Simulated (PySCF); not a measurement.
# Two-component Hartree-Fock for At⁻ (astatine, charge -1)

Start: [Rn]. Calculated with PySCF 2.14 in x2c-TZVPPall-2c with one added diffuse shell each of s, p, d, f type (12s12p10d4f, 126 functions): generalised Hartree-Fock with the X2C-1e Hamiltonian and a Gaussian nucleus; spin-orbit coupling (SO) screened by Boettger's factors.

```json
{"spinor shell": "1s1/2", "electrons": "2", "ε, screened SO (eV)": "-96233.1", "weight of nominal j (screened SO)": "1.000", "rms radius, screened SO (bohr)": "0.0172"}
{"spinor shell": "2s1/2", "electrons": "2", "ε, screened SO (eV)": "-17599.0", "weight of nominal j (screened SO)": "1.000", "rms radius, screened SO (bohr)": "0.0694"}
{"spinor shell": "2p1/2", "electrons": "2", "ε, screened SO (eV)": "-16898.6", "weight of nominal j (screened SO)": "1.000", "rms radius, screened SO (bohr)": "0.0585"}
{"spinor shell": "2p3/2", "electrons": "4", "ε, screened SO (eV)": "-14294.5", "weight of nominal j (screened SO)": "1.000", "rms radius, screened SO (bohr)": "0.0672"}
{"spinor shell": "3s1/2", "electrons": "2", "ε, screened SO (eV)": "-4363.6", "weight of nominal j (screened SO)": "1.000", "rms radius, screened SO (bohr)": "0.177"}
{"spinor shell": "3p1/2", "electrons": "2", "ε, screened SO (eV)": "-4047.6", "weight of nominal j (screened SO)": "1.000", "rms radius, screened SO (bohr)": "0.169"}
{"spinor shell": "3p3/2", "electrons": "4", "ε, screened SO (eV)": "-3452.8", "weight of nominal j (screened SO)": "1.000", "rms radius, screened SO (bohr)": "0.186"}
{"spinor shell": "3d3/2", "electrons": "4", "ε, screened SO (eV)": "-2944.2", "weight of nominal j (screened SO)": "1.000", "rms radius, screened SO (bohr)": "0.163"}
{"spinor shell": "3d5/2", "electrons": "6", "ε, screened SO (eV)": "-2819.4", "weight of nominal j (screened SO)": "1.000", "rms radius, screened SO (bohr)": "0.167"}
{"spinor shell": "4s1/2", "electrons": "2", "ε, screened SO (eV)": "-1063.1", "weight of nominal j (screened SO)": "1.000", "rms radius, screened SO (bohr)": "0.386"}
{"spinor shell": "4p1/2", "electrons": "2", "ε, screened SO (eV)": "-923.37", "weight of nominal j (screened SO)": "1.000", "rms radius, screened SO (bohr)": "0.388"}
{"spinor shell": "4p3/2", "electrons": "4", "ε, screened SO (eV)": "-772.77", "weight of nominal j (screened SO)": "1.000", "rms radius, screened SO (bohr)": "0.423"}
{"spinor shell": "4d3/2", "electrons": "4", "ε, screened SO (eV)": "-546.10", "weight of nominal j (screened SO)": "1.000", "rms radius, screened SO (bohr)": "0.429"}
{"spinor shell": "4d5/2", "electrons": "6", "ε, screened SO (eV)": "-517.24", "weight of nominal j (screened SO)": "1.000", "rms radius, screened SO (bohr)": "0.440"}
{"spinor shell": "4f5/2", "electrons": "6", "ε, screened SO (eV)": "-219.14", "weight of nominal j (screened SO)": "1.000", "rms radius, screened SO (bohr)": "0.452"}
{"spinor shell": "4f7/2", "electrons": "8", "ε, screened SO (eV)": "-212.64", "weight of nominal j (screened SO)": "1.000", "rms radius, screened SO (bohr)": "0.455"}
{"spinor shell": "5s1/2", "electrons": "2", "ε, screened SO (eV)": "-204.96", "weight of nominal j (screened SO)": "1.000", "rms radius, screened SO (bohr)": "0.843"}
{"spinor shell": "5p1/2", "electrons": "2", "ε, screened SO (eV)": "-152.65", "weight of nominal j (screened SO)": "1.000", "rms radius, screened SO (bohr)": "0.897"}
{"spinor shell": "5p3/2", "electrons": "4", "ε, screened SO (eV)": "-122.08", "weight of nominal j (screened SO)": "1.000", "rms radius, screened SO (bohr)": "0.979"}
{"spinor shell": "5d3/2", "electrons": "4", "ε, screened SO (eV)": "-44.708", "weight of nominal j (screened SO)": "1.000", "rms radius, screened SO (bohr)": "1.18"}
{"spinor shell": "5d5/2", "electrons": "6", "ε, screened SO (eV)": "-40.361", "weight of nominal j (screened SO)": "1.000", "rms radius, screened SO (bohr)": "1.22"}
{"spinor shell": "6s1/2", "electrons": "2", "ε, screened SO (eV)": "-18.546", "weight of nominal j (screened SO)": "1.000", "rms radius, screened SO (bohr)": "2.19"}
{"spinor shell": "6p1/2", "electrons": "2", "ε, screened SO (eV)": "-5.722", "weight of nominal j (screened SO)": "1.000", "rms radius, screened SO (bohr)": "2.69"}
{"spinor shell": "6p3/2", "electrons": "4", "ε, screened SO (eV)": "-2.304", "weight of nominal j (screened SO)": "1.000", "rms radius, screened SO (bohr)": "3.31"}
```

| quantity | screened SO |
| --- | --- |
| E (hartree) | -22897.94141 |
| M_J | 0 |
| ⟨J²⟩ | 0.000 |
| ⟨L²⟩ | 0.369 |
| ⟨S²⟩ | 0.369 |

Breit and QED terms are absent; they matter most for the inner s and p1/2 levels.

Densities and radii are taken from the X2C orbitals without a picture-change correction, which distorts them close to the nucleus.

The PySCF run behind this took 3 s on 4 threads of Arm Neoverse V2. The host was shared, so the time is rough. Work shared with other runs, such as the integrals, isn't counted.
